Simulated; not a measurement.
The gradient vanishes at this geometry of hydrogen selenide (point group C2v).

```xyz
3

Se    -0.0053     0.6937     0.0293
H     -1.0484    -0.3546    -0.0233
H      1.0538    -0.3392    -0.0060
```
Charge 0, spin multiplicity 1.

Q: Minimum or saddle, according to PBE/def2-TZVP, unrestricted?

A: Minimum. Modes (cm⁻¹): 1025, 2362, 2377. At this point <S²> = 0.00.
